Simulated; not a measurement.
The gradient vanishes at this geometry of GeH3.

```xyz
4

Ge    -0.0216    -0.0622     0.3505
H     -0.8306    -1.1471    -0.3757
H     -0.6071     1.3312     0.0776
H      1.4593    -0.1221    -0.0524
```
Charge 0, spin multiplicity 2.

**Question.** Is this stationary point a minimum or a saddle point for Hartree-Fock/def2-TZVP, unrestricted as run? Give the evidence from the Hessian.

**Answer.** Minimum. Modes (cm⁻¹): 794, 929, 929, 2214, 2222, 2222. At this point <S²> = 0.75.
